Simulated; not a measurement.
Polarisability of neutral mendelevium, [Rn] 5f13 7s2, at imaginary frequency. All-electron calculation, scalar-relativistic Kohn-Sham, PBE, spin-polarised, spherical densities, finite nucleus; open shells are filled with parallel spins first (spin-orbit coupling, left out, can overturn this in heavy ions); Fermi nuclear charge, rms radius 5.89 fm (estimated from 0.836 A^(1/3) + 0.57 fm). Program: a radial shooting solver on a logarithmic mesh with Libxc functionals. Response by self-consistent Sternheimer equations with the Hartree and adiabatic LDA kernel, the relativistic mass of each level held fixed and spin-orbit coupling left out.

w (hartree)  alpha1(iw) (bohr^3)
0.00266                    113.2
0.0143                     112.2
0.0360                     106.6
0.0697                     92.13
0.118                      69.59
0.186                      46.68
0.280                      29.43
0.413                      18.42
0.605                      11.79
0.892                      7.680
1.35                       4.906
2.12                       2.900
3.59                       1.475
6.94                      0.5660
17.5                      0.1254

Static values: alpha1 = 113.3 bohr^3 (16.79 angstrom^3; uncoupled 196.5). C6 = 1558, triple-dipole C9 = 123900 atomic units. One-pole (London) frequency 4 C6 / (3 alpha1^2) = 0.162 hartree, against 0.149 for minus the highest occupied eigenvalue. Recommended static value: 109 bohr^3 (Schwerdtfeger and Nagle, 2023 table).

Timing: the calculation behind this needed 4.9 s of wall time on one thread (processor not recorded).
